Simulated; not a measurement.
Isoelectronic series with 61 electrons, each ion in its NIST ground configuration. Method: scalar-relativistic Kohn-Sham, PBE, spin-polarised, spherical densities, finite nucleus; open shells are filled with parallel spins first (spin-orbit coupling, left out, can overturn this in heavy ions); Fermi nuclear charge, rms radius of each element as measured or else 0.836 A^(1/3) + 0.57 fm; computed with a radial shooting solver on a logarithmic mesh with Libxc functionals. Total energies (hartree) and orbital eigenvalues (eV) (* marks an orbital that is empty in some or all of the ions):

| ion | configuration | E (hartree) | 5p up* | 5s down* | 5s up | 4f down | 4f up |
|---|---|---|---|---|---|---|---|
| Ac28+ | [Kr] 4d10 4f14 5s1 | -25349.6612 | -813.2902 | -916.7337 | -919.4702 | -1020.794 | -1021.534 |
| Pa30+ | [Kr] 4d10 4f14 5s1 | -26787.0453 | -909.1088 | -1024.257 | -1027.103 | -1151.894 | -1152.659 |
| Np32+ | [Kr] 4d10 4f14 5s1 | -28275.8346 | -1009.978 | -1137.948 | -1140.902 | -1290.016 | -1290.807 |
| Am34+ | [Kr] 4d10 4f14 5s1 | -29816.9321 | -1115.925 | -1257.926 | -1260.987 | -1435.129 | -1435.948 |
| Bk36+ | [Kr] 4d10 4f14 5s1 | -31414.1717 | -1226.976 | -1384.444 | -1387.611 | -1587.202 | -1588.050 |
| Es38+ | [Kr] 4d10 4f14 5s1 | -33067.2070 | -1343.169 | -1517.594 | -1520.866 | -1746.220 | -1747.098 |
| Md40+ | [Kr] 4d10 4f14 5s1 | -34778.7053 | -1464.540 | -1657.606 | -1660.982 | -1912.163 | -1913.073 |
| Lr42+ | [Kr] 4d10 4f14 5s1 | -36550.7468 | -1591.130 | -1804.697 | -1808.177 | -2085.018 | -2085.961 |

Cost: 8 timed runs behind this took 0.22 to 0.23 s of wall time each (median 0.23 s), on one thread (processor not recorded).
